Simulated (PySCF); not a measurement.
C₆H₁₂O₂Si.
Numbering: `[CH3:1][CH2:2][O:3][C@@H:4]1[CH:5]=[CH:6][Si@H:7]([OH:8])[CH2:9]1`

Geometry (GFN2-xTB, Å), atoms numbered from 1 in this order:
```
atom  x, y, z in Å
C1    -3.3548    0.6459   -0.4104
C2    -2.1345   -0.2484   -0.2571
O3    -1.1187    0.4877    0.3827
C4     0.0459   -0.2555    0.6846
C5     0.8880    0.5495    1.6359
C6     2.2077    0.5084    1.4962
Si7    2.7031   -0.5582    0.0294
O8     3.7769    0.0659   -1.0247
C9     0.8883   -0.6277   -0.5476
H10   -4.1556    0.1029   -0.9050
H11   -3.6969    0.9761    0.5665
H12   -3.0975    1.5213   -1.0002
H13   -2.3846   -1.1385    0.3444
H14   -1.7956   -0.5948   -1.2451
H15   -0.2542   -1.1850    1.2068
H16    0.3588    1.1101    2.3922
H17    2.8585    1.0383    2.1739
H18    3.3186   -1.8469    0.3158
H19    3.6590    0.9303   -1.4115
H20    0.7001    0.1230   -1.3174
H21    0.5784   -1.5874   -0.9552
```

NICS is the negative of the GIAO shielding at a point without a nucleus: at the ring centre (0) and 1 Å above and below it (1); zz is the component along the ring normal. Level: GIAO PBE0/pcSseg-1 (PySCF, non-relativistic, gas phase) on the GFN2-xTB geometry, one conformer.

Ring bond lengths (Å), with Mayer bond orders in brackets: C4–C5 1.504 (1.01), C5–C6 1.328 (1.88), C6–Si7 1.880 (0.87), Si7–C9 1.906 (0.86), C9–C4 1.538 (1.02).

Task: What do the NICS probes read (ppm)?

Result: 
```tsv
ring	type	NICS(0)	NICS(1), two faces	NICS(1)zz, two faces	rms pucker (Å)	centre to ring atoms, mean (Å)
C4–C5–C6–Si7–C9	5-membered ring with Si; formal bonds 1 double, 4 single	-3.2	-3.8 / -4.9	-1.5 / -5.1	0.11	1.37
```

Task: What can be read from them?

Result: 
- C4–C5–C6–Si7–C9: mean NICS(1)zz -3.3 ppm, shielded. C4, Si7, C9 have four or more neighbours, and the NICS criterion for π rings isn't applied. The two faces differ by 3.6 ppm, so no symmetry operation interchanges them.

Task: What are the shieldings of the ring atoms and their hydrogens in the same run (means over atoms taken as equivalent)?

Result: 
| atoms | environment | σ isotropic (ppm) |
| --- | --- | --- |
| C4 | sp3 carbon bound to oxygen | 101.3 |
| C5 | alkene CH carbon | 17.2 |
| C6 | alkene CH carbon | 50.6 |
| Si7 | oxygen-bound silicon | 344.6 |
| C9 | sp3 carbon bound to silicon | 162.6 |
| H15 | methine hydrogen | 27.53 |
| H16 | vinylic hydrogen | 24.32 |
| H17 | vinylic hydrogen | 25.54 |
| H18 | Si–H hydrogen | 26.46 |
| H20 | methylene hydrogen | 31.21 |
| H21 | methylene hydrogen | 29.98 |

Time: 1.7 min wall (with the writing of density and orbital grids); peak memory 1.1 GiB. Hardware: one thread of an Arm Neoverse N1 (shared host). This is the whole shielding run at PBE0/pcSseg-1, SCF included.
